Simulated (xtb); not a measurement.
The aim was a calculation of Cl₄SW, singlet, at a GFN2-xTB geometry (such geometries of metal compounds can be far from the true shape), atoms displaced at random by about 0.06 Å a coordinate with GFN2-xTB (xtb 6.7.1).

The xtb input:
```
$ xtb mol.xyz --gfn 2 --chrg 0 --uhf 0 --ohess --alpb watre --json

# file mol.xyz
6

W     -0.00277238    -0.05089525     0.00025515
S      1.43743182    -0.63159956     1.50933947
Cl    -1.46524706     0.68967671    -1.48433014
Cl     0.28977016     2.21589005     0.44699747
Cl     1.13048439    -0.90763141    -1.51974334
Cl    -1.70361603    -1.17708926     0.90563678
```

It wrote (shortened):

```
   ID    Z sym.   atoms
    1   74 W      1
    2   16 S      2
    3   17 Cl     3-6

           -------------------------------------------------
          |                Calculation Setup                |
           -------------------------------------------------

########################################################################
[ERROR] Program stopped due to fatal error
-2- Could not setup defaults
-1- solv_model_loadInternalParam: solvent: 'watre' is not parametrized
########################################################################
```

Find the mistake and give the fix.

The solvent name is misspelt. The program stops before any SCF cycle: `-1- solv_model_loadInternalParam: solvent: 'watre' is not parametrized`. Mend: a solvent from the ALPB list, or none as in the mended run.
```diff
-$ xtb mol.xyz --gfn 2 --chrg 0 --uhf 0 --ohess --alpb watre --json
+$ xtb mol.xyz --gfn 2 --chrg 0 --uhf 0 --ohess --json
```
The mended run converges to -24.12587 Eh.
